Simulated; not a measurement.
Input (B3LYP-D3(BJ)/def2-TZVP):

Input:
```yaml
crystal:
  periodic: [false, false, false]
  atoms:
    - {symbol: In, position_ang: [-2.06733618, -0.04250340, 0.02714233]}
    - {symbol: O, position_ang: [-0.02040281, 0.00814569, 0.00801317]}
    - {symbol: In, position_ang: [2.02651256, 0.05888239, -0.01142867]}
basis:
  gaussian:
    orbitals: def2-TZVP
hamiltonian:
  xc: b3lyp
  dispersion: d3bj
total_charge: -1
magnetization: {spin_polarized: true, initial_magnetization: 1}
relax: {f_tol: 0.002, max_steps: 150}
```

Output:

```
Functional definition: B3LYP
integrals: 0.06 GiB planned
1081 factors; their error is unknown
mean field: 0.69 GiB planned
mean field evaluation 1: about -12400.8493 eV, gradient 1.5e1 eV
mean field evaluation 2: about -12399.1963 eV, gradient 2.5e1 eV
mean field evaluation 4: about -12401.5945 eV, gradient 4.8e-1 eV
mean field evaluation 8: about -12401.6011 eV, gradient 3.7e-2 eV
mean field evaluation 16: about -12401.6879 eV, gradient 8.4e-5 eV
mean field evaluation 32: about -12401.6880 eV, gradient 1.1e-2 eV
mean field evaluation 64: about -12401.3975 eV, gradient 3.9e0 eV
mean field evaluation 96: about -12401.6889 eV, gradient 1.9e-2 eV
mean field evaluation 128: about -12401.6331 eV, gradient 5.5e-1 eV
mean field -12401.68794261 eV, -455.7536257251 hartree, gradient 2.1e-10 eV, S^2 0.754196; 13 other end points of the search recorded, 0 dependent functions left out
the calculation of the forces begins
reference -12401.68813023 eV, -455.7536326199 hartree; 26, 25 occupied and 105, 106 virtual orbitals, 1081 factors
relax step   1: F+E_penalty+E_count = -12401.86042644 eV  Δ(F+E_penalty+E_count) = +0.000e0 eV  max|allowed force component| = 1.953e-1 eV/Å  Δτ_max = 0.0000 Å  (807 SCF iters, accepted)
these checks for a lower state are left out or cut short: starts, cluster_reference, orbital_swaps, neighbouring_geometries, increment
integrals: 0.06 GiB planned
1081 factors; their error is unknown
mean field: 0.69 GiB planned
mean field evaluation 160: about -12401.6897 eV, gradient 5.9e-6 eV
mean field -12401.68969132 eV, -455.7536899887 hartree, gradient 2.1e-10 eV, S^2 0.754063; 0 other end points of the search recorded, 0 dependent functions left out
the calculation of the forces begins
reference -12401.68987883 eV, -455.7536968796 hartree; 26, 25 occupied and 105, 106 virtual orbitals, 1081 factors
relax step   2: F+E_penalty+E_count = -12401.86293767 eV  Δ(F+E_penalty+E_count) = -2.511e-3 eV  max|allowed force component| = 2.029e-2 eV/Å  Δτ_max = 0.0116 Å  (196 SCF iters, accepted)
these checks for a lower state are left out or cut short: starts, cluster_reference, orbital_swaps, neighbouring_geometries, increment
integrals: 0.06 GiB planned
1081 factors; their error is unknown
mean field: 0.69 GiB planned
mean field evaluation 192: about -12401.6896 eV, gradient 7.2e-6 eV
mean field -12401.68963311 eV, -455.7536878497 hartree, gradient 4.7e-10 eV, S^2 0.754049; 0 other end points of the search recorded, 0 dependent functions left out
the calculation of the forces begins
reference -12401.68982061 eV, -455.7536947401 hartree; 26, 25 occupied and 105, 106 virtual orbitals, 1081 factors
relax step   3: F+E_penalty+E_count = -12401.86296396 eV  Δ(F+E_penalty+E_count) = -2.629e-5 eV  max|allowed force component| = 1.912e-4 eV/Å  Δτ_max = 0.0013 Å  (260 SCF iters, accepted)
integrals: 0.06 GiB planned
1081 factors; their error is unknown
mean field: 0.69 GiB planned
mean field evaluation 224: about -12401.6896 eV, gradient 7.7e-5 eV
mean field evaluation 256: about -12401.4047 eV, gradient 3.9e0 eV
mean field evaluation 288: about -12401.4901 eV, gradient 2.4e-2 eV
mean field evaluation 320: about -12401.6854 eV, gradient 7.5e-1 eV
mean field evaluation 352: about -12401.6896 eV, gradient 7.6e-4 eV
mean field -12401.68963311 eV, -455.7536878497 hartree, gradient 6.5e-10 eV, S^2 0.754049; 15 other end points of the search recorded, 0 dependent functions left out
the calculation of the forces begins
reference -12401.68982061 eV, -455.7536947401 hartree; 26, 25 occupied and 105, 106 virtual orbitals, 1081 factors
Total energy: -12401.86315146 eV, -455.7600645313 hartree
Atom 0 at    -2.054477    -0.042188     0.027044 Å, force    -0.000163    -0.000010     0.000031 eV/Å
Atom 1 at    -0.020406     0.008152     0.007967 Å, force    -0.000028     0.000012    -0.000059 eV/Å
Atom 2 at     2.013657     0.058561    -0.011284 Å, force     0.000191    -0.000002     0.000028 eV/Å
Dipole moment:     0.000011     0.000011    -0.000060 e Å
```
